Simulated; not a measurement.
Isolated molecules relaxed with PBE0-D4/def2-TZVP; ΔE leaves out vibrations. CBS: MP2 limit from def2 TZ/QZ plus the TZ coupled-cluster correction, frozen cores. Functionals use def2-TZVPP. HSE06 is defined as in plane-wave codes. Elements past krypton have def2 core potentials. For As, In outer-core shells are correlated without core-valence functions, which leaves a few kJ/mol of doubt a bond. Scalar relativity is left out up to krypton. Each species was taken in one conformer, which may not be the lowest.

Consider the ligand exchange at the As–C bond: `N[CH]([AsH2])[InH2]` + `O[SiH3]` → `[SiH3]O[AsH2]` + `N[CH2][InH2]`.

**Question.** Is it downhill or uphill in electronic energy at CCSD(T)/CBS, and by how much? (Best estimate.)

**Answer.** Computed: Uphill: ΔE = +2.5 kcal/mol.

**Question.** What do these levels give: LDA (SPW92), revPBE-D4, HSE06-D4, ωB97M-V, BLYP, MP2/def2-SVP? (An estimate is asked.)

**Answer.** Computed: LDA (SPW92) 5.5, revPBE-D4 2.6, HSE06-D4 2.0, ωB97M-V -0.4, BLYP -1.9, MP2/def2-SVP 0.7 kcal/mol.

**Question.** What do rigid-rotor, harmonic-oscillator terms from PBE0-D4/def2-TZVP frequencies (298.15 K, 1 bar) make of the CCSD(T)/CBS value? (Estimate.)

**Answer.** The program gave: ΔZPE = +0.4 kcal/mol, ΔH = +2.8 kcal/mol, ΔS = 21 J/(mol·K), ΔG = +1.3 kcal/mol. Modes under 50 cm⁻¹ make the entropy rough.

Largest T1 diagnostic among the species: 0.013.

Leaving LDA and LC-ωPBE aside and taking each functional with its dispersion term where it has one, the values, not all of them listed here, spread over 5.0 kcal/mol, from CAM-B3LYP-D4 to PBE-D4. LDA lies +3.6 kcal/mol from PBE without D4. At CCSD(T), def2-SVP lies −2.8 kcal/mol from the extrapolated value and def2-TZVPP −1.4 kcal/mol. From PBE to PBE0 (25 % exact exchange), in def2-TZVPP and without D4, ΔE moves by −0.9 kcal/mol.

Wall-clock times of runs on species here (6 to 11 atoms): revPBE-D4/def2-TZVPP single point (4 runs), 0.8 to 2.6 s each; CAM-B3LYP-D4/def2-TZVPP single point (4 runs), 1.1 to 4.7 s each; B97M-V/def2-TZVPP single point (4 runs), 3.5 to 12 s each; PBE0-D4/def2-TZVP vibrational analysis (4 runs), 22 s to 3 min each. They ran on 2 to 4 threads of AMD EPYC 7R13 or Arm Neoverse V1 (where recorded). Some hosts were shared with other jobs. The program was a development build.
